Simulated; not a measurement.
Geometry optimisation, RKS PBE-D4/def2-SVP.

Input:

```yaml
crystal:
  periodic: [false, false, false]
  atoms:
    - { symbol: "N", position_ang: [-0.8241, 2.0222, -0.1533] }
    - { symbol: Al, position_ang: [0.3971, 0.9403, 0.7079] }
    - { symbol: Si, position_ang: [0.3642, -1.3772, 0.2734] }
    - { symbol: O, position_ang: [0.7336, -1.6476, -1.3891] }
    - { symbol: H, position_ang: [-0.32773, 2.75968, -0.73876] }
    - { symbol: H, position_ang: [-1.39324, 2.57528, 0.5593] }
    - { symbol: H, position_ang: [1.4953, 1.576, 1.7187] }
    - { symbol: H, position_ang: [-0.8627, -1.9282, 0.6763] }
    - { symbol: H, position_ang: [1.4725, -2.0009, 1.1073] }
    - { symbol: H, position_ang: [-0.1301, -1.2641, -1.8084] }
basis:
  gaussian: { orbitals: def2-SVP }
hamiltonian:
  xc: pbe
  dispersion: d4
relax:
  f_tol: 0.015
  max_steps: 40
output:
  orbitals: {}
```

Command:

```bash
$ dft run input.yaml --threads 1 --pin off --max-ram 2048MiB --backend cpu --events-out ev --progress --plain --runs-dir out
```

Where does it end, and by what steps?

It did not converge within its limit. After 39 steps the energy has fallen by 0.961 eV; H6 moved furthest, 2.16 Å.

```csv
step,energy less start (eV),largest force component (eV/Å),accepted
0,0.0000,2.410,yes
2,-0.4335,0.613,yes
4,-0.5956,0.964,yes
6,-0.8240,0.704,yes
8,-0.8200,1.687,no
10,-0.9222,0.071,yes
12,-0.9256,0.095,yes
14,-0.9266,0.047,yes
16,-0.9275,0.049,yes
18,-0.9288,0.071,yes
20,-0.9302,0.060,yes
22,-0.9304,0.142,no
24,-0.9324,0.082,yes
26,-0.9336,0.045,yes
28,-0.9347,0.055,yes
30,-0.9360,0.192,yes
32,-0.9403,0.290,yes
34,-0.9448,0.316,yes
36,-0.9539,0.170,yes
38,-0.9585,0.084,yes
39,-0.9611,0.111,yes
```

```xyz
10
Properties=species:S:1:pos:R:3
N -0.228 2.132 -0.266
Al 0.348 1.018 1.016
Si 0.483 -1.338 0.298
O -0.182 -1.479 -1.271
H -0.357 3.141 -0.149
H -0.426 1.877 -1.240
H 0.696 1.683 2.436
H -0.185 -2.299 1.272
H 1.905 -1.827 0.153
H -1.131 -1.252 -1.296
```

Run time: 2.4 min on 1 thread of Arm Neoverse V1, on a shared host, peak memory 0.15 GiB.
